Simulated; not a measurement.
The numbers below are computed, except where a source is named.
Species: Po1.75+. Configuration: [Hg] 6p(up 2, down 0.25) (fractional occupations, a model configuration). Level of theory: scalar-relativistic Kohn-Sham, LDA (Slater exchange, Perdew-Wang correlation), spin-polarised, spherical densities, finite nucleus; Fermi nuclear charge, rms radius 5.5628 fm (a radial shooting solver on a logarithmic mesh with Libxc functionals).

X-ray form factor f0, the Fourier transform of the density (f0(0) = 82.25):

| sin(theta)/lambda (1/angstrom) | f0 (electrons) |
|---|---|
| 0.05 | 81.273 |
| 0.1 | 78.632 |
| 0.15 | 74.987 |
| 0.2 | 70.969 |
| 0.25 | 66.970 |
| 0.3 | 63.158 |
| 0.4 | 56.255 |
| 0.5 | 50.322 |
| 0.6 | 45.293 |
| 0.8 | 37.377 |
| 1 | 31.286 |
| 1.25 | 25.265 |
| 1.5 | 20.786 |
| 2 | 15.634 |

The run behind this took 0.31 s (wall time) on one thread (processor not recorded).
